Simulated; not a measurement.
Calculated with an electronic-structure code (gas phase, PBE0-D4/def2-TZVP geometries, no zero-point term in ΔE). CCSD(T)/CBS is the MP2 limit (def2-TZVPP, def2-QZVPP) plus CCSD(T) − MP2 in def2-TZVPP, frozen cores. This one scheme is used for every species. DFT in def2-TZVPP. B3LYP here is the variant with VWN-RPA as its local correlation; programs differ in this. Each species was taken in one conformer, which may not be the lowest. Close contacts that the SMILES don't draw, and that count in the energies: Al···N 2.27 Å in `BNC[CH2][AlH2]`.

`BNCCN` + `[AlH3]` → `BNC[CH2][AlH2]` + NH₃  (formal exchange of groups at a C–N bond)

`BNCCN`:

Z-matrix (Å, degrees):
```
C
N 1 1.443
C 1 1.518 2 111.2
H 1 1.092 2 108.9 3 121.9
H 1 1.100 2 110.4 3 -120.8
B 2 1.381 1 127.4 3 -131.2
H 2 1.011 1 111.4 3 46.2
N 3 1.456 1 109.6 2 -59.1
H 3 1.100 1 109.1 2 175.5
H 3 1.094 1 108.6 2 58.8
H 6 1.198 2 119.0 1 179.0
H 6 1.200 2 119.1 1 -1.0
H 8 1.013 3 110.8 1 -75.6
H 8 1.011 3 111.4 1 165.1
```

`[AlH3]`:

```xyz
4

Al    0.000    0.000    0.000
H     0.070    0.705   -1.419
H    -1.378   -0.073    0.782
H     1.308   -0.631    0.637
```

`BNC[CH2][AlH2]`:

```xyz
14

B     1.575    0.247    1.086
N     0.846    0.414   -0.108
C    -0.483    1.065   -0.243
C    -1.478    0.010   -0.727
Al   -0.354   -1.510   -0.123
H     1.079    0.602    2.111
H     2.653   -0.261    1.021
H     1.320    0.272   -0.992
H    -0.382    1.938   -0.896
H    -0.744    1.427    0.752
H    -1.593    0.036   -1.813
H    -2.464    0.141   -0.281
H    -0.378   -1.962    1.406
H     0.402   -2.420   -1.192
```

NH₃:

Cartesian coordinates in Å:
```
N -0.082 -0.164 0.214
H 0.494 -0.670 -0.447
H -0.872 0.204 -0.300
H 0.460 0.630 0.534
```

(1) Is it downhill or uphill in electronic energy at CCSD(T)/CBS, and by how much? (Estimate.)

(2) What do these levels give: r2SCAN-D4, B3LYP-D4, PBE, PBE0, MP2/def2-TZVPP, MP2/def2-QZVPP? (Estimate.)

Largest T1 diagnostic among the species: 0.011.

Results:

(1) The calculation gave: Downhill: ΔE = -0.85 eV.

(2) Computed: r2SCAN-D4 -0.88, B3LYP-D4 -0.75, PBE -0.79, PBE0 -0.80, MP2/def2-TZVPP -0.87, MP2/def2-QZVPP -0.89 eV.

In def2-TZVPP, CCSD(T) changes the Hartree–Fock value by −0.26 eV (the triples alone add −0.04 eV) and MP2 changes it by −0.32 eV. The D4 term adds −0.08 eV with B3LYP and −0.04 eV with PBE0; it sums over pairs of atoms, weighted by their polarisabilities, and B3LYP, whose exchange is more repulsive, gets the larger term.

Wall-clock times of runs on species here (4 to 14 atoms): PBE0-D4/def2-TZVPP single point (4 runs), 0.35 to 3.7 s each on 2 to 4 threads; B3LYP-D4/def2-TZVPP single point (4 runs), 0.5 to 6.5 s each on 2 to 4 threads; PBE0-D4/def2-TZVP vibrational analysis (2 runs), 6 to 7.5 s each on 2 threads; CCSD(T)/def2-QZVPP single point (2 runs), 4.9 to 10 s each on 2 threads; MP2/def2-QZVPP single point (2 runs), 34 to 40 s each on 4 threads; CCSD(T)/def2-TZVPP single point (4 runs), 0.85 s to 4.2 min each on 2 to 4 threads. They ran on various AMD EPYC and Arm Neoverse processors (where recorded). Some hosts were shared, so the times are rough. The program was a development build.
